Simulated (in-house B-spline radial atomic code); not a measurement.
Ionisation energies along the 6-electron series, configuration 1s2 2s2 2p1/2(2), as differences of self-consistent energies. Dirac energy differences include first-order Breit, QED and recoil terms. NIST's values go from ground level to ground level; the uncertainty of those that are theory runs from under 0.1 % in few-electron ions to several per cent in heavy many-electron ones. Computed with an all-electron radial atomic-structure program (B-spline basis): Dirac-Hartree-Fock, jj configuration that fills j = l - 1/2 first, finite nuclei.

A number in brackets counts the electrons of a j subshell.

```tsv
ion	configuration after	ionisation energy (eV)	IE/(q+1)² (eV)	-ε less Coulomb ΔSCF (eV)	Breit and QED recoil part (eV)	tabulated value (eV)	tabulated kind	computed minus tabulated (eV)
Pa85+	[He] 2s2 2p1/2(1)	30227.5	4.087	2.0717	-91.463	30230	tabulated theory	-2
U86+	[He] 2s2 2p1/2(1)	?	?	?	?	?	tabulated theory	?
Np87+	[He] 2s2 2p1/2(1)	31913.6	4.1211	2.1406	-100.14	31910	tabulated theory	4
Pu88+	[He] 2s2 2p1/2(1)	32784.2	4.1389	2.1773	-104.77	32800	tabulated theory	-16
Am89+	[He] 2s2 2p1/2(1)	33674.0	4.1573	2.2157	-109.61	33700	tabulated theory	-26
Cm90+	[He] 2s2 2p1/2(1)	34583.7	4.1763	2.2558	-114.66	34600	tabulated theory	-16
Bk91+	[He] 2s2 2p1/2(1)	?	?	?	?	?	tabulated theory	?
Cf92+	[He] 2s2 2p1/2(1)	36464.6	4.216	2.3416	-125.46	36500	tabulated theory	-35
Es93+	[He] 2s2 2p1/2(1)	37437.3	4.2369	2.3876	-131.23	37400	tabulated theory	37
Fm94+	[He] 2s2 2p1/2(1)	38432.3	4.2584	2.4359	-137.27	38400	tabulated theory	32
Md95+	[He] 2s2 2p1/2(1)	39450.6	4.2807	2.4865	-143.58	39500	tabulated theory	-49
No96+	[He] 2s2 2p1/2(1)	?	?	?	?	?	tabulated theory	?
Lr97+	[He] 2s2 2p1/2(1)	41560.2	4.3274	2.5957	-157.13	41600	tabulated theory	-40
Rf98+	[He] 2s2 2p1/2(1)	42653.3	4.3519	2.6547	-164.39	42700	tabulated theory	-47
Db99+	[He] 2s2 2p1/2(1)	43773.4	4.3773	2.7169	-172.02	43800	tabulated theory	-27
```

Fill in the row of U86+.

ionisation energy (eV): 31061.4; IE/(q+1)² (eV): 4.1038; -ε less Coulomb ΔSCF (eV): 2.1055; Breit and QED recoil part (eV): -95.71; tabulated value (eV): 31060; computed minus tabulated (eV): 1.

Fill in the row of Bk91+.

ionisation energy (eV): 35513.7; IE/(q+1)² (eV): 4.1959; -ε less Coulomb ΔSCF (eV): 2.2977; Breit and QED recoil part (eV): -119.94; tabulated value (eV): 35500; computed minus tabulated (eV): 14.

Fill in the row of No96+.

ionisation energy (eV): 40493.0; IE/(q+1)² (eV): 4.3036; -ε less Coulomb ΔSCF (eV): 2.5398; Breit and QED recoil part (eV): -150.2; tabulated value (eV): 40500; computed minus tabulated (eV): -7.

Run times: 30 timed runs behind this needed 0.07 to 0.14 s of wall time each (median 0.11 s), on one thread (processor not recorded).
